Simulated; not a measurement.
Exchange energies: the exact (Fock) value of the Kohn-Sham orbitals and density-functional approximations, as 100 (|E| - |E exact|)/|E exact|, negative where the magnitude is too small. Species: Ca8+ [Ne] 3s2; Al3+ [Ne]. All-electron calculation, non-relativistic Kohn-Sham, PBE, spin-polarised, spherical densities, point nucleus. Program: a radial shooting solver on a logarithmic mesh with Libxc functionals. Every spin shell is full or empty, so the densities are truly spherical. Functionals are evaluated on that one density, not self-consistently.

functional           Ca8+      Al3+
exact (hartree)  -30.9784  -17.4057
LDA                 -8.01     -8.63
B88                 0.00     -0.03
PBE                 -0.55     -0.64
RPBE                +0.03     +0.04
PW91                -0.13     -0.23
PW86                +0.50     +0.50
OPTX                +0.06     0.00
WC                  -1.60     -1.79
AM05                -6.98     -7.38
B86b                +0.08     +0.02
EV93                +1.27     +1.57
TPSS                +0.19     +0.29
Tao-Mo              -0.20     -0.04
TASK                -3.14     -2.48
MVS                 -0.39     -0.11

Of two timed runs behind this, the shorter took 0.11 s of wall time and the longer 0.12 s, on one thread (processor not recorded).
